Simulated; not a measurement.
Consider the substitution at a C–O bond: `CC(=O)[O][Ge]([F])([F])[F]` + HCl → `CC(=O)Cl` + `[OH][Ge]([F])([F])[F]`.

Isolated molecules relaxed with PBE0-D4/def2-TZVP; ΔE leaves out vibrations. CCSD(T)/CBS is the MP2 limit (def2-TZVPP, def2-QZVPP) plus CCSD(T) − MP2 in def2-TZVPP, frozen cores. This one scheme is used for every species. DFT in def2-TZVPP. For Ge outer-core shells are correlated without core-valence functions, which leaves a few kJ/mol of doubt a bond. Scalar relativity is left out up to krypton. One conformer a species, not always the lowest. Close contacts that the SMILES don't draw, and that count in the energies: Ge···O 2.15 Å in `CC(=O)[O][Ge]([F])([F])[F]`.

`CC(=O)[O][Ge]([F])([F])[F]`:

Cartesian coordinates in Å:
```
C 0.955 1.592 -0.748
C 0.212 0.389 -0.316
O -0.420 -0.370 -1.057
O 0.202 0.070 0.952
Ge -0.852 -1.443 0.759
F -2.510 -1.217 0.440
F -0.138 -2.821 0.056
F -0.877 -1.878 2.415
H 0.554 2.464 -0.227
H 0.874 1.722 -1.823
H 2.001 1.491 -0.451
```

HCl:

```xyz
2

Cl    0.336   -0.175   -0.515
H    -0.336    0.175    0.515
```

`CC(=O)Cl`:

Z-matrix (Å, degrees):
```
C
C 1 1.491
H 1 1.089 2 109.4
H 1 1.091 2 109.4 3 -121.4
H 1 1.091 2 109.4 3 121.3
O 2 1.179 1 127.8 3 -0.2
Cl 2 1.794 1 111.8 3 179.8
```

`[OH][Ge]([F])([F])[F]`:

Cartesian coordinates in Å:
```
O -0.616 -0.209 -1.241
Ge 0.257 0.148 0.207
F 1.560 1.153 -0.199
F -0.697 0.946 1.371
F 0.867 -1.249 0.967
H -1.370 -0.790 -1.107
```

```tsv
level	ΔE (kcal/mol)	difference from CCSD(T)/CBS
revPBE-D4	6.0	-1.8
r2SCAN-D4	8.6	0.8
r2SCANh-D4	8.9	1.1
r2SCAN0-D4	9.4	1.6
BHLYP-D4	8.4	0.6
ωB97X-V	9.6	1.8
B2PLYP	6.6	-1.2
PBE	6.1	-1.7
revPBE	4.0	-3.8
BLYP	3.2	-4.6
PBE0	7.7	-0.1
CAM-B3LYP	7.8	0.0
CCSD(T)/def2-SVP	10.3	2.5
SCS-MP2/def2-QZVPP	6.3	-1.5
MP2/CBS(def2)	6.2	-1.6
CCSD/CBS(def2)	7.6	-0.2
CCSD(T)/CBS	7.8	0
```

Largest T1 diagnostic among the species: 0.014.

From PBE to PBE0 (25 % exact exchange), in def2-TZVPP and without D4, ΔE moves by +1.6 kcal/mol. Leaving LDA and LC-ωPBE aside and taking each functional with its dispersion term where it has one, the values, not all of them listed here, spread over 4.9 kcal/mol, from BLYP-D4 to ωB97X-V. LDA lies +5.5 kcal/mol from PBE without D4.

CCSD(T)/CBS has its own doubt, a few kJ/mol and more with outer-core shells, so smaller differences from it don't rank the levels.

Wall-clock times of runs on species here (2 to 11 atoms): CCSD(T)/def2-QZVPP single point, 0.95 s on 2 threads; PBE0-D4/def2-TZVPP single point (4 runs), 0.2 to 7 s each on 2 to 4 threads, plus one NVIDIA H100 GPU for one of the runs; r2SCANh-D4/def2-TZVPP single point (4 runs), 0.6 to 11 s each on 2 to 4 threads, plus one NVIDIA H100 GPU for one of the runs; PBE0-D4/def2-TZVP vibrational analysis (4 runs), 1.5 s to 2.4 min each on 2 to 4 threads, plus one NVIDIA H100 GPU for one of the runs. They ran on AMD EPYC 7R13 or Arm Neoverse V1 (where recorded). Some hosts and some GPUs were shared, so the times are rough. The program was a development build.
